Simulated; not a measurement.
Computed with an electronic-structure code on PBE0-D4/def2-TZVP structures; ΔE is electronic, products minus reactants. CBS: MP2 limit from def2 TZ/QZ plus the TZ coupled-cluster correction, frozen cores. This one scheme is used for every species. Functionals use def2-TZVPP. Each species was taken in one conformer, which may not be the lowest.

Consider the ligand exchange at a B–C bond: `CB(C)C` + `O=CO` → `CB(C)OC=O` + CH₄.

| species | BHLYP energy (Eh) |
| --- | --- |
| `CB(C)C` | -144.56634 |
| `O=CO` | -189.74731 |
| `CB(C)OC=O` | -293.85526 |
| CH₄ | -40.50253 |

Problem. Work out ΔE.

Solution. ΔE = (-293.85526) + (-40.50253) − (-144.56634) − (-189.74731) = -0.04414 Eh = -115.9 kJ/mol. CCSD(T)/CBS gives -112.0 kJ/mol.

Largest T1 diagnostic among the species: 0.016.

Leaving LDA and LC-ωPBE aside and taking each functional with its dispersion term where it has one, the values, not all of them listed here, spread over 15.5 kJ/mol, from BHLYP-D4 to revPBE-D4. LDA lies −4.5 kJ/mol from PBE without D4. At CCSD(T), def2-SVP lies −11.9 kJ/mol from the extrapolated value and def2-TZVPP −1.3 kJ/mol.

Wall-clock times of runs on species here (5 to 13 atoms): revPBE-D4/def2-TZVPP single point (4 runs), 0.25 to 2.5 s each; PBE0-D4/def2-TZVP vibrational analysis (4 runs), 1.7 s to 3.7 min each. They ran on 2 to 4 threads of various AMD EPYC, Arm Neoverse and Intel Xeon processors (where recorded). Some hosts were shared, and the program was a development build.
